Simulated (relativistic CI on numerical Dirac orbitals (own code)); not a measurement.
One change at a time: Lv⁴³⁺

Base calculation: Dirac-Coulomb-Breit CI, KLI orbitals optimised for each configuration, model QED, unscaled Slater integrals.

CI space (outside the closed core [Kr] 4d10 4f14): 5s2 5p6 5d5, 5s2 5p6 5d4 5f, 5s2 5p5 5d6, 5s2 5p6 5d3 5f 6s, 5s2 5p6 5d4 6p, 5s2 5p6 5d3 6s 6p, 5s2 5p6 5d3 6s2, 5s2 5p6 5d2 5f 6s2, 5s2 5p6 5d2 6s2 6p, 5p6 5d7, 5p5 5d8. Double excitations out of closed p, d and f shells are left out; levels of such configurations are missing from the list, as are those of other unlisted configurations, and high levels can miss mixing partners.

Variants: (1) configuration mixing switched off. Shifts of the energy above 5s2 5p6 5d5 2D_5/2, in cm⁻¹, for the lowest level and the first level of each name with at least 55 % of one term (blank where a level changes its place among those of its configuration and J or its character, or is not in the variant):

```tsv
Level	Base	Δ(1)
5s2 5p6 5d5 2D_5/2	0	0
5s2 5p6 5d5 2D_3/2	488054	+253
5s2 5p6 5d5 4G_9/2	773767	-246
5s2 5p6 5d5 4D_1/2	784994	-243
5s2 5p6 5d5 2I_13/2	787828	-248
5s2 5p6 5d5 2G_7/2	819297	-248
5s2 5p6 5d5 4F_5/2	821680	+50
5s2 5p6 5d5 2P_3/2	911042	+95
```

At this charge energies of transitions that change n are usually good to better than 1 %, and those within a shell (Δn = 0) to a few per cent.

Ionisation energy from the two ground configurations alone: base 1648.54 eV.

LS names give the leading component of a level, which can be under half, so a name can repeat, a term be missing and a line seem to break the LS rules.

Two timed runs behind this took 1.1 s of wall time each, on one thread of Arm Neoverse V2. The hosts were shared, so the times are rough.
